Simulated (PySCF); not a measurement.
C₂F₆S.
SMILES with atom numbers: `[F:1][C:2]([F:3])([F:4])[S:5][C:6]([F:7])([F:8])[F:9]`

Method used: PySCF 2.14.0, density-fitted response routines, TDDFT PBE0/def2-SVPD, vertical, gas phase, core orbitals frozen in the response. Isolated species at its PBE0-D3(BJ)/def2-SVP geometry, gas phase. Torsions of this conformer, `[F:1][C:2]([F:3])([F:4])[S:5][C:6]([F:7])([F:8])[F:9]`: F1–C2–S5–C6 53°, C2–S5–C6–F7 -69°.

```
state  E (eV)  λ (nm)  ν̃ (cm⁻¹)       f  symmetry  main configurations (H = HOMO, L = LUMO)
   S1    5.81   213.3      46870  0.0000         –                                 H→L (99%)
   S2    7.81   158.8      62980  0.0024         B                               H→L+1 (92%)
   S3    8.29   149.5      66870   0.080         B                  H→L+2 (80%), H→L+4 (11%)
   S4    8.59   144.4      69270   0.040         B                  H-1→L (77%), H→L+7 (18%)
   S5    8.97   138.2      72350   0.011         B     H→L+4 (67%), H→L+6 (17%), H→L+2 (14%)
   S6    9.19   135.0      74090  0.0002         –                               H→L+3 (98%)
   S7    9.24   134.2      74510   0.035         A                  H→L+5 (59%), H-2→L (38%)
   S8    9.38   132.2      75650  0.0047         A                  H-2→L (46%), H→L+5 (37%)
   S9    9.44   131.3      76140   0.027         B                  H→L+6 (75%), H→L+4 (20%)
  S10    9.76   127.0      78730   0.139         B    H→L+7 (69%), H-1→L (13%), H-2→L+1 (9%)
```

Triplets, Tamm–Dancoff:

```json
{"state": "T1", "E (eV)": "5.17", "λ (nm)": "239.7", "main configurations (H = HOMO, L = LUMO)": "H→L (98%)"}
{"state": "T2", "E (eV)": "6.63", "λ (nm)": "187.1", "main configurations (H = HOMO, L = LUMO)": "H→L+1 (68%), H→L+2 (23%)"}
{"state": "T3", "E (eV)": "7.04", "λ (nm)": "176.2", "main configurations (H = HOMO, L = LUMO)": "H-1→L (93%)"}
{"state": "T4", "E (eV)": "8.04", "λ (nm)": "154.2", "main configurations (H = HOMO, L = LUMO)": "H→L+2 (64%), H→L+1 (26%)"}
```

The lowest singlet comes at 213 nm (561 kJ/mol) in the ultraviolet; it is dark (f under 0.0005); its leading configuration is HOMO→LUMO (99%). The strongest level in the table is S10 at 9.76 eV (127 nm, f = 0.139). It is the last of those listed, so stronger ones may follow. Löwdin shares by element: HOMO sulfur 74%, carbon 12%; LUMO sulfur 55%, carbon 26% (atoms not listed hold the other 19%). Orbital energies (eV): HOMO-3 -12.67, HOMO-2 -11.63, HOMO-1 -10.94, HOMO -8.76, LUMO -1.00, LUMO+1 0.40, LUMO+2 0.82. The listed states span 3.95 eV, and the widest gap between neighbours is 2.00 eV (S1 to S2). The oscillator strengths of these states sum to 0.339; summed over the whole spectrum of an exact calculation they would give the number of electrons, 82 (Thomas–Reiche–Kuhn). The vertical ionisation energy (ΔSCF) is 11.13 eV, 1.37 eV above S10. Symmetry labels in C2 follow from the direction of the transition dipole and are given only for states with f of 0.002 or more. Singlets were solved by full linear response, triplets in the Tamm–Dancoff approximation.

Time: 64 s wall; peak memory 0.94 GiB. Hardware: an Arm Neoverse V1 with one thread, no GPU, shared host with 32 logical CPUs at a one-minute load of 20.
